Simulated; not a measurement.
Species: La. Configuration: [Xe] 5d1 6s2.

Calculated with a radial shooting solver on a logarithmic mesh with Libxc functionals: scalar-relativistic Kohn-Sham, LDA (Slater exchange, Perdew-Wang correlation), spin-polarised, spherical densities, finite nucleus; open shells are filled with parallel spins first (spin-orbit coupling, left out, can overturn this in heavy ions); Fermi nuclear charge, rms radius 4.855 fm.

Energy parts (eV):
total: -230929.54
kinetic: 244187.65
electron-nucleus: -559008.88
Hartree: 89242.57
exchange-correlation: -5350.89

Orbitals (lengths in bohr, moments of r in powers of bohr):
orbital  occ.  eigenvalue (eV)      <r^4>
1s up       1        -38707.91  1.923e-06
1s down     1        -38707.91  1.923e-06
2s up       1        -6163.152  0.0003194
2s down     1        -6163.127  0.0003194
2p up       3        -5527.061  0.0002329
2p down     3        -5527.041  0.0002329
3s up       1        -1317.760    0.01315
3s down     1        -1317.744    0.01315
3p up       3        -1114.561    0.01372
3p down     3        -1114.544    0.01372
3d up       5        -821.6727    0.01149
3d down     5        -821.6500    0.01149
4s up       1        -265.7498     0.3405
4s down     1        -265.7087     0.3405
4p up       3        -199.5994     0.4482
4p down     3        -199.5593     0.4481
4d up       5        -103.8266     0.7644
4d down     5        -103.7809     0.7631
5s up       1         -39.1757      10.90
5s down     1         -38.9047      10.79
5p up       3         -22.6281      21.13
5p down     3         -22.2748      20.90
5d up       1          -3.3919      219.7
5d down     0          -2.9707      249.5
6s up       1          -3.9395      694.6
6s down     1          -3.6581      766.6

The highest occupied level is 5d up at -3.392 eV. Spin moment in Bohr magnetons: 1. The spin density at the nucleus is 0.054 e/bohr^3 (1s -0.004, 2s -0.062, 3s -0.022, 4s 0.066, 5s -1.087, 6s 1.164). For comparison, the ionisation energy in NIST's Atomic Spectra Database is 5.577 eV (measured). In exact Kohn-Sham theory the highest level is minus the ionisation energy, but local and semilocal functionals leave it too shallow, through self-interaction and a potential that decays too fast; potentials with the right tail come closer. Summed over all electrons, <r^2> = 94.36 bohr^2, which gives a Langevin (diamagnetic) susceptibility term of -74.7 x 10^-6 cm^3/mol. The density falls to 0.001 e/bohr^3 at r = 5.46 bohr.

Timing: the calculation behind this took 0.21 s of wall time on one thread (processor not recorded).
